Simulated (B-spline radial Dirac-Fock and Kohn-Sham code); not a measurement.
**Ionisation of each subshell: Bh⁸⁹⁺**

System: Bh⁸⁹⁺, [Ne] 3s2 3p6 (predicted ground configuration); nuclear rms radius 5.9733 fm (A = 270).

Model: Dirac-Fock ΔSCF + Breit + QED. Program: a radial finite-basis atomic code. Electron correlation is not included. Energies are counted from the vacuum level.

All terms are in eV, carry their sign (relaxation lowers the binding energy) and add up to the binding energy; ⟨r⟩ is the mean radius of the orbital in the initial state.

| subshell | −ε (Koopmans) | relaxation | Breit | self-energy | vacuum polarisation | binding energy | ⟨r⟩ (bohr) |
| --- | --- | --- | --- | --- | --- | --- | --- |
| K | 179020.2 | -49.86 | -828.56 | -656.47 | 210.42 | 177695.8 | 0.011 |
| L1 | 42567.4 | -10.87 | -110.84 | -122.99 | 39.22 | 42361.9 | 0.044 |
| L2 | 41612.1 | -15.54 | -181.15 | -23.25 | 8.33 | 41400.5 | 0.034 |
| L3 | 33089.9 | -9.47 | -78.21 | -12.13 | -0.90 | 32989.2 | 0.046 |
| M1 | 16626.7 | -1.36 | -27.42 | -31.93 | 10.44 | 16576.4 | 0.110 |
| M2 | 16235.3 | -1.87 | -44.52 | -7.36 | 2.58 | 16184.1 | 0.102 |
| M3 | 13936.2 | -1.13 | -19.26 | -4.37 | -0.25 | 13911.2 | 0.121 |

For the deepest level, K (1s), the Breit terms make up -0.466 % of the binding energy, QED -0.251 % and orbital relaxation -0.028 %.

Going to the tabulated ground configuration of the next ion removes an electron from M3 (3p3/2), computed at 13911.2 eV. NIST lists 13900 ± 300 eV as the ionisation energy of this species (theoretical), -11.24 eV from the computed value, within the stated uncertainty.
